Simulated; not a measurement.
Cost and result up the ladder for trans-Ni(NH3)2(tfac)2 (C₁₀H₁₄F₆N₂NiO₄) (37 atoms). Charge 0, multiplicity 3. Geometry: PBE-D4/def2-SVP.

Cartesian coordinates in Å:
```
C 1.1041 2.2295 -1.6052
C 1.8953 3.5209 -1.6924
C 0.6797 1.6066 -2.8171
C -0.1576 0.4778 -2.8755
C -0.6031 -0.0253 -4.2660
C -1.1022 -2.2305 1.6048
C -1.8940 -3.5215 1.6920
C -0.6804 -1.6061 2.8169
C 0.1567 -0.4772 2.8756
C 0.6010 0.0265 4.2662
F -0.1229 0.7209 -5.2896
F -1.9518 -0.0216 -4.3561
F -0.1807 -1.2962 -4.4581
F 1.9495 0.0224 4.3579
F 0.1192 -0.7187 5.2898
F 0.1789 1.2978 4.4569
N -1.7872 0.9790 0.4736
N 1.7880 -0.9795 -0.4735
Ni 0.0005 -0.0001 0.0000
O 0.8589 1.8013 -0.4356
O -0.6249 -0.2232 -1.9267
O -0.8576 -1.8018 0.4354
O 0.6256 0.2228 1.9268
H -2.2310 0.6452 1.3400
H -2.4673 0.8609 -0.2889
H -1.6121 1.9862 0.5856
H 1.6123 -1.9867 -0.5853
H 2.4680 -0.8617 0.2892
H 2.2320 -0.6462 -1.3400
H 2.8048 3.4391 -1.0638
H 1.2917 4.3475 -1.2627
H 2.1787 3.7879 -2.7272
H 0.9697 2.0725 -3.7665
H -1.2875 -4.3494 1.2690
H -2.7998 -3.4425 1.0579
H -2.1830 -3.7851 2.7262
H -0.9714 -2.0715 3.7662
```

The program on 2 threads of AMD EPYC 7R13 on a shared host and a share (18 GiB) of an NVIDIA H100 80GB HBM3. Times are rough, and most runs start from the orbitals of an earlier one. ωB97X-V/def2-TZVP serves as the yardstick here, not as an exact answer. Differences are given only for rows in sets of like size (and for xTB, whose basis is part of the method), since another set adds its own error. Binding counts from free atoms at the same level (C triplet, F doublet, N quartet, Ni triplet, O triplet, H doublet; other spins of the atoms weren't run), without zero-point energy or a counterpoise term.

Correlated methods freeze 27 core orbitals; core or outer-core shells of Ni are correlated, in sets that lack core-valence functions. The rows differ in basis, and correlated rows in double-zeta sets carry the largest basis error. Single mean-field runs in def2-SVP, def2-TZVP are fitted with def2-universal-jkfit. No other spin state of charge 0 was run.

Correlated methods converge slowly with the basis, most of all in double-zeta sets.

```tsv
level	functions	wall time	binding energy per atom (eV)	difference from ωB97X-V/def2-TZVP (eV)
PBE-D4/def2-SVP	409	9.5 s	4.72	–
PBE0-D4/def2-SVP	409	11 s	4.55	–
MP2/def2-SVP	409	14 s	4.36	–
r2SCAN-D4/def2-TZVP	811	34 s	4.46	0.04
ωB97X-V/def2-TZVP	811	37 s	4.43	0.00
PBE-D4/def2-TZVP (with forces)	811	64 s	4.60	0.18
PBE0-D4/def2-TZVP	811	70 s	4.45	0.02
```
